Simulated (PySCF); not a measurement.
## Fr⁸⁵⁺: ionisation energy

Fr⁸⁵⁺ 1s2 (1S) → Fr⁸⁶⁺ 1s1 (2S), as a difference of total energies. Computed with PySCF 2.14 in an uncontracted even-tempered set (16 s from 300 bohr⁻², ratio 2.2; 7 p from 450 bohr⁻², ratio 2.4; 4 d from 1400 bohr⁻², ratio 2.4; 3 f from 2000 bohr⁻², ratio 2.4; 3 g from 3000 bohr⁻², ratio 2.4), with scalar relativity by spin-free X2C-1e. Correlated levels: nothing frozen; virtual orbitals above 40 to 60 times the deepest correlated orbital energy dropped. The calculations carry no spin-orbit coupling.

```tsv
method	ionisation energy (eV)
UHF	114159.7
MP2 (all electrons)	114162.2
SCS-MP2 (all electrons)	114162.7
CCSD (all electrons)	114162.2
```

Q: How much does correlation contribute at MP2 (all electrons)?

A: 114162.2 − (114159.7) = 2.5 eV, measured against UHF.

For this ion Breit and QED terms and the two-electron picture change, all absent here, outweigh the differences among the correlated methods.

With two correlated electrons CCSD is exact in that space.

For comparison: 113821.9 ± 0.5 eV (theoretical estimate listed by NIST; NIST Atomic Spectra Database, ionization energies).
